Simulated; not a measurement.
Br IV, configuration [Ar] 3d10 4s2 4p1 4f1 (not the ground configuration).

Method: Dirac Kohn-Sham, LDA (Slater exchange, Perdew-Wang correlation), spin-unpolarised, spherical densities, point nucleus; open shells fill j = l - 1/2 first; computed with a radial shooting solver on a logarithmic mesh with Libxc functionals.

Energy parts (eV):
| part | energy |
|---|---|
| total | -70738.149 |
| kinetic | 72517.868 |
| electron-nucleus | -169516.218 |
| Hartree | 28638.295 |
| exchange-correlation | -2378.093 |

Orbitals (lengths in bohr, moments of r in powers of bohr; <r^-3> diverges for s and p1/2; r(max) is where P^2 peaks):
orbital,occ.,eigenvalue (eV),<r^-3>,r(max),small-component weight
1s1/2,2,-13339.27,-,0.02795,1.61e-02
2s1/2,2,-1776.741,-,0.1595,3.17e-03
2p1/2,2,-1606.284,-,0.1252,3.17e-03
2p3/2,4,-1558.855,1297,0.1284,3.10e-03
3s1/2,2,-283.4304,-,0.4845,7.67e-04
3p1/2,2,-224.0855,-,0.4751,7.17e-04
3p3/2,4,-217.2173,189.5,0.4839,6.97e-04
3d3/2,4,-113.7563,24.10,0.4273,5.79e-04
3d5/2,6,-112.6575,23.31,0.4300,5.73e-04
4s1/2,2,-60.1397,-,1.348,1.45e-04
4p1/2,1,-45.8182,-,1.485,1.18e-04
4p3/2,0,-45.0012,22.73,1.508,1.16e-04
4f5/2,1,-12.1167,0.04587,3.486,1.85e-05
4f7/2,0,-12.1159,0.04583,3.487,1.85e-05

The highest occupied level is 4f5/2 at -12.117 eV. The configuration is held as typed, so some empty levels lie below it. Summed over all electrons, <r^2> = 33.75 bohr^2, which gives a Langevin (diamagnetic) susceptibility term of -26.7 x 10^-6 cm^3/mol. The density falls to 0.001 e/bohr^3 at r = 4.38 bohr.

Timing: the run behind this took 0.09 s on one thread (processor not recorded).
